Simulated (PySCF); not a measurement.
A survey of 29Si NMR shifts

- shielding tensors at PBE0/pcSseg-1 (GIAO)
- GFN2-xTB geometry
- code: PySCF 2.14.0 with density-fitted response routines
- a single conformation, no solvent model, relativity neglected, averaged over atoms made equivalent by symmetry, fast rotation or ring inversion

Shieldings were converted by a linear fit to measured shifts: 29Si: δ = 279.94 − 0.822σ (rms 8.9 ppm, 72 shifts, 25.8 ppm with the 6 outliers that the fit left out vs TMS, solution or neat liquid). Occasional misses reach two or three times the rms, and more in compound classes unlike the fitted ones.

Give the 29Si shifts of `CN[Si](F)([SiH3])[SiH3]`, `C=C1[SiH2]O[Si@](C)(Cl)[SiH2]1`, `C[S@@](=O)CCC([SiH3])[SiH3]`, `C[Si@H](N)[SiH2][SiH2]F`, `C#C[Si@]1(C)C[C@@H](N)C1`, `CN[SiH2]CC[SiH3]`, `CN[SiH2][Si@H](F)[SiH3]`.

## Answers


| compound | environment | δ (ppm) |
| --- | --- | --- |
| [CH3:1][NH:2][Si:3]([F:4])([SiH3:5])[SiH3:6] | Si3: silicon bonded to F, N, 2 Si | 19.1 |
| [CH3:1][NH:2][Si:3]([F:4])([SiH3:5])[SiH3:6] | Si5/6: silicon bonded to Si, 3 H (×2) | -104.9 |
| [CH2:1]=[C:2]1[SiH2:3][O:4][Si@:5]([CH3:6])([Cl:7])[SiH2:8]1 | Si5: silicon bonded to C, Cl, O, Si, in a 5-membered ring | 16.4 |
| [CH2:1]=[C:2]1[SiH2:3][O:4][Si@:5]([CH3:6])([Cl:7])[SiH2:8]1 | Si3: silicon bonded to C, O, 2 H, in a 5-membered ring | -27.6 |
| [CH2:1]=[C:2]1[SiH2:3][O:4][Si@:5]([CH3:6])([Cl:7])[SiH2:8]1 | Si8: silicon bonded to C, Si, 2 H, in a 5-membered ring | -76.2 |
| [CH3:1][S@@:2](=[O:3])[CH2:4][CH2:5][CH:6]([SiH3:7])[SiH3:8] | Si7: silicon bonded to C, 3 H | -60.9 |
| [CH3:1][S@@:2](=[O:3])[CH2:4][CH2:5][CH:6]([SiH3:7])[SiH3:8] | Si8: silicon bonded to C, 3 H | -62.6 |
| [CH3:1][Si@H:2]([NH2:3])[SiH2:4][SiH2:5][F:6] | Si5: silicon bonded to F, Si, 2 H | 10.7 |
| [CH3:1][Si@H:2]([NH2:3])[SiH2:4][SiH2:5][F:6] | Si2: silicon bonded to C, N, Si, H | -24.4 |
| [CH3:1][Si@H:2]([NH2:3])[SiH2:4][SiH2:5][F:6] | Si4: silicon bonded to 2 Si, 2 H | -116.2 |
| C#C[Si@]1(C)C[C@@H](N)C1 | silicon bonded to 4 C, in a 4-membered ring | -31.1 |
| [CH3:1][NH:2][SiH2:3][CH2:4][CH2:5][SiH3:6] | Si3: silicon bonded to C, N, 2 H | -28.8 |
| [CH3:1][NH:2][SiH2:3][CH2:4][CH2:5][SiH3:6] | Si6: silicon bonded to C, 3 H | -61.5 |
| [CH3:1][NH:2][SiH2:3][Si@H:4]([F:5])[SiH3:6] | Si4: silicon bonded to F, 2 Si, H | 10.9 |
| [CH3:1][NH:2][SiH2:3][Si@H:4]([F:5])[SiH3:6] | Si3: silicon bonded to N, Si, 2 H | -47.0 |
| [CH3:1][NH:2][SiH2:3][Si@H:4]([F:5])[SiH3:6] | Si6: silicon bonded to Si, 3 H | -105.4 |

Run times: 7 timed runs behind this (PBE0/pcSseg-1 NMR shielding; inputs of 16 to 22 atoms) took 32 s to 1.8 min of wall time each (median 56 s), on one thread of various Arm Neoverse and Intel Xeon processors (where recorded). Some hosts were shared, so the times are rough.
